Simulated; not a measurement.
Kinetic energies: the exact non-interacting value of the Kohn-Sham orbitals and orbital-free approximations, in hartree. Species: Au [Xe] 4f14 5d10 6s1; P4+ [Ne] 3s1; Kr3+ [Ar] 3d10 4s2 4p3. Calculated with a radial shooting solver on a logarithmic mesh with Libxc functionals: non-relativistic Kohn-Sham, PBE, spin-polarised, spherical densities, point nucleus. Every spin shell is full or empty, so the densities are truly spherical. Functionals are evaluated on that one density, not self-consistently.

\begin{tabular}{lrrr}
functional & Au & P4+ & Kr3+ \\ \hline
exact & 17864.8 & 336.633 & 2749.23 \\
Thomas-Fermi & 17035 & 311.73 & 2587.4 \\
von Weizsacker & 6351.9 & 211.76 & 1276.7 \\
TF + vW & 23387 & 523.49 & 3864.2 \\
TF + vW/9 & 17741 & 335.26 & 2729.3 \\
TF + vW/5 & 18305 & 354.08 & 2842.8 \\
LC94 & 17867 & 337.46 & 2750.2 \\
APBEK & 17871 & 337.87 & 2752.3 \\
revAPBEK & 17896 & 339.16 & 2758.2 \\
Perdew 92 & 17742 & 335.31 & 2729.6 \\
Pearson & 17713 & 331.24 & 2719.7 \\
LKT & 20719 & 444.99 & 3349.8 \\
DePristo-Kress & 17828 & 337.22 & 2747.0 \\
\end{tabular}

Run times: 3 timed runs behind this needed 0.13 to 0.3 s of wall time each, on one thread of Intel Xeon Platinum 8375C. The hosts were shared, so the times are rough.
